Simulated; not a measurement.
All-electron atom: the uranium ion U90+ in 1s1 2p1 (not the ground configuration). Calculated with a radial shooting solver on a logarithmic mesh with Libxc functionals: scalar-relativistic Kohn-Sham, MS2 meta-GGA, spin-unpolarised, spherical densities, finite nucleus; meta-GGA in the generalised Kohn-Sham scheme; Fermi nuclear charge, rms radius 5.8571 fm.

Unscreened Slater integrals over Kohn-Sham orbitals (cm^-1).

F0(2p,2p): 3983500
F2(2p,2p): 1880900
F0(2p,1s): 5432100
G1(2p,1s): 1075000
F0(1s,1s): 1.5570e+07

Derived for the open shells (J is the average intra-shell exchange parameter used in DFT+U). 2p: J = F2/5 = 376200 cm^-1.

Timing: the run behind this needed 0.02 s of wall time on one thread (processor not recorded).
